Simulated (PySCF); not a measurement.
This PySCF input asks for the NMR shieldings of `N#[C][Ga-]([C]#N)([C]#N)[C]#N`, [C$_{4}$GaN$_{4}$]-; the geometry comes from GFN2-xTB.

```python
import basis_set_exchange as bse
import numpy as np
from pyscf import gto, dft
from pyscf.prop import nmr

atoms = """
N     0.269776    2.819391   -1.317062
C     0.168090    1.779950   -0.831979
Ga    0.000416    0.001939   -0.003328
C    -0.979436   -1.198312   -1.217948
N    -1.551912   -1.903354   -1.925846
C     1.793984   -0.733633    0.339900
N     2.843723   -1.162062    0.541247
C    -0.978767    0.157060    1.697549
N    -1.552314    0.245014    2.692288
"""
names = dict.fromkeys(["N", "C", "Ga"], "pcSseg-1")
basis = {el: gto.basis.parse(bse.get_basis(n, elements=[el], fmt="nwchem")) for el, n in names.items()}
mol = gto.M(atom=atoms, basis=basis, charge=-1, verbose=0)
mf = dft.RKS(mol, xc="PBE0")
mf.grids.level = 2
mf.grids.alignment = dft.numint.BLKSIZE   # the property module wants whole blocks of grid points
mf.conv_tol = 1e-9
mf.kernel()

calc = nmr.RKS(mf)   # GIAO
C = mf.mo_coeff
Co = C[:, mf.mo_occ > 0]
resp = mf.gen_response(singlet=True, hermi=2)
def vind(x):   # induced exchange potential for any number of trial vectors
    d = np.einsum("pi,xij,qj->xpq", C, 2 * x.reshape(-1, C.shape[1], Co.shape[1]), Co, optimize=True)
    return np.einsum("xpq,pi,qj->xij", resp(d - d.transpose(0, 2, 1)), C, Co, optimize=True).ravel()
mo1, _ = nmr.rhf.solve_mo1(calc, with_cphf=vind)
sigma = calc.kernel(mo1)
for i, s in enumerate(sigma):   # ppm
    print("%2d %-2s %9.2f" % (i, mol.atom_pure_symbol(i), np.trace(s) / 3))
```

Q: What does it print?

A: 
```
 0 N     -79.93
 1 C      55.74
 2 Ga   1641.38
 3 C      55.75
 4 N     -79.89
 5 C      55.73
 6 N     -79.91
 7 C      55.72
 8 N     -79.96
```

These numbers come from an equivalent density-fitted implementation of the same equations, which agrees with the script to about 0.01 ppm for H and up to a few tenths of a ppm for heavy atoms, so last digits may differ.

Relativistic effects, spin–orbit coupling among them, are left out; they matter for Ga and for the light atoms bonded to it.

Size and cost of the density-fitted run: 177 basis functions, 23 s wall time on 1 thread of an Arm Neoverse V1, shared host.
